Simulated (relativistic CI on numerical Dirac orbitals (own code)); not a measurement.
# Radial parameters of Th⁷⁺

Method of calculation: Dirac-Coulomb-Breit CI, KLI orbitals optimised for each configuration, model QED (radiative potential, 1s self-energy scaled to tabulated hydrogen-like ionisation energies), unscaled Slater integrals (own radial code, finite nucleus).

Slater integrals F^k, G^k are unscaled and averaged over j, outside the closed core [Xe] 4f14 5d10; ζ comes from projecting the Hamiltonian with its Breit term on Σ l·s of the shell.

- 6s²6p³: F^2(6p,6p) = 63813, ζ(6p) = 53299 cm⁻¹; <r>(6p) = 1.698, <r^2>(6p) = 3.206 (bohr units).
- 6s6p⁴: F^2(6p,6p) = 63905, G^1(6s,6p) = 79475, ζ(6p) = 52731 cm⁻¹; <r>(6s) = 1.467, <r^2>(6s) = 2.39, <r>(6p) = 1.695, <r^2>(6p) = 3.195 (bohr units).
- 6s²6p²5f: F^2(6p,6p) = 63420, ζ(6p) = 52187, F^2(6p,5f) = 60531, G^2(6p,5f) = 42186, G^4(6p,5f) = 31506, ζ(5f) = 1325.2 cm⁻¹; <r>(6p) = 1.709, <r^2>(6p) = 3.248, <r>(5f) = 1.344, <r^2>(5f) = 2.096 (bohr units).

Averages of the first 10 configurations, taken without configuration mixing, which lowers the lowest level and can move excited configurations by several eV; other configurations of the list can lie among them:

| Configuration | Parity | States | Average energy above the lowest level (eV) |
| --- | --- | --- | --- |
| 6s²6p³ | odd | 20 | 10.7 |
| 6s6p⁴ | even | 30 | 37.0 |
| 6s²6p²5f | odd | 210 | 28.8 |
| 6s²6p²6d | even | 150 | 40.6 |
| 6p⁵ | odd | 6 | 66.2 |
| 6s6p³6d | odd | 400 | 65.9 |
| 6s²6p²6f | odd | 210 | 65.8 |
| 6s²6p5f6d | even | 840 | 58.3 |
| 6s²6p²7s | even | 30 | 48.1 |
| 6s²6p5f7s | even | 168 | 65.2 |

Time and hardware: the calculation behind this took 3.5 s on one thread of Intel Xeon Platinum 8375C (Ice Lake). The host was shared with other jobs, which can slow a run.
